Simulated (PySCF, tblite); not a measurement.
Isomers of C6H7FN2Si. Calculated harmonic vibrations of the isolated species, GFN2-xTB (tblite), most abundant isotopes, no scaling. Errors from tens to a few hundred cm⁻¹ against measured bands are possible. Modes of hydrogen on silicon can be 10 to 20 % off. One conformer each.

Electronic energies: PBE0/pcSseg-1 single points on the GFN2-xTB geometries (PySCF, gas phase).

| SMILES | electronic energy, lowest = 0 (kJ/mol) |
| --- | --- |
| C[SiH2]/C(C#N)=C(\C#N)CF | 91.9 |
| FCC#Cc1cncn1[SiH3] | 100.6 |
| C=N[SiH2]c1cc(F)ccn1 | 0.0 |
| C[SiH2]/C(C#N)=C(/C#N)CF | 93.9 |
| C[C@H](F)/C(C#N)=C(\[SiH3])C#N | 116.5 |

Q: How do GFN2-xTB zero-point energies change the relative energies?

A: 
```
                        SMILES  ZPE (kJ/mol)  of it from modes above 1550 cm⁻¹  electronic (kJ/mol)  with ZPE, lowest = 0 (kJ/mol)  lowest mode (cm⁻¹)  rings
          C=N[SiH2]c1cc(F)ccn1         297.9                             137.5                  0.0                            0.0                  17      1
      C[SiH2]/C(C#N)=C(\C#N)CF         292.3                             154.5                 91.9                           86.4                  31      0
      C[SiH2]/C(C#N)=C(/C#N)CF         293.1                             154.4                 93.9                           89.1                  11      0
            FCC#Cc1cncn1[SiH3]         294.2                             128.3                100.6                           96.9                  18      1
C[C@H](F)/C(C#N)=C(\[SiH3])C#N         290.3                             151.3                116.5                          109.0                  43      0
```

The zero-point energies span 7.6 kJ/mol, from `C[C@H](F)/C(C#N)=C(\[SiH3])C#N` to `C=N[SiH2]c1cc(F)ccn1`. The order is unchanged.

Q: And how do the electronic energies of GFN2-xTB itself compare?

A: `C=N[SiH2]c1cc(F)ccn1` 29.0; `C[SiH2]/C(C#N)=C(\C#N)CF` 236.9; `C[SiH2]/C(C#N)=C(/C#N)CF` 233.2; `FCC#Cc1cncn1[SiH3]` 0.0; `C[C@H](F)/C(C#N)=C(\[SiH3])C#N` 198.6 kJ/mol, lowest = 0. Against the energies above, taken from the same isomer `C=N[SiH2]c1cc(F)ccn1`, the largest difference is 129.6 kJ/mol.

Wall time of the runs with 17 atoms in the input: PBE0/pcSseg-1 NMR shielding in PySCF (5 runs), 72 to 92 s each. They ran on one thread of Arm Neoverse N1. The hosts were shared with other jobs, which can slow a run.
